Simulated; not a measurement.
A geometry optimisation was started from the structure below. Hf(OH)3 (intended: SMILES [OH][Hf]([OH])[OH]), a force-field geometry with bond O4-H5 stretched by 0.5 A.

```xyz
7

Hf     0.1829    -0.2739     0.2611
O      1.6667    -0.3533    -0.8623
H      1.6815     0.2114    -1.6448
O     -0.3208    -1.0666     1.8648
H     -1.6181    -0.7250     2.4511
O     -0.9394     0.9244    -0.6100
H     -0.6527     1.2828    -1.4598
```
Charge 0, spin multiplicity 2.

Calculation: PBE0/def2-TZVP with def2 ECPs, unrestricted.

After 24 energy evaluations the energy has fallen by 83.9 kcal/mol and it returns to the intended Hf(OH)3, with the bent Hf–O–H groups opened to nearly linear. Against the start: Hf1–H7 (2.47 → 2.87 Å) was only just inside the distance cutoff and was not a real bond. Newly counted as bonds: O4–H5 (1.46 → 0.95 Å). The end point (C3h): minimum.

Final geometry:
```xyz
7

Hf     0.0005     0.0010     0.0006
O      1.7088    -0.4050    -0.7866
H      2.5719    -0.6929    -1.0628
O     -0.5189    -0.8324     1.6553
H     -0.8964    -1.1699     2.4601
O     -1.1895     1.2383    -0.8687
H     -1.6762     1.8606    -1.3978
```

At the end point <S²> = 0.75. Spin–orbit coupling is left out, which matters for heavy atoms. The multiplicity was held at 2; other spin states were not compared, and one may lie lower. Bonds are judged by distance (1.2 times the sum of covalent radii, 1.32 for bridging hydrogen, 1.5 where pieces are held stiffly; atoms across a flat four-ring of two O, N, S or halogen bridges, and doubly bridged s-block atoms, are not joined).
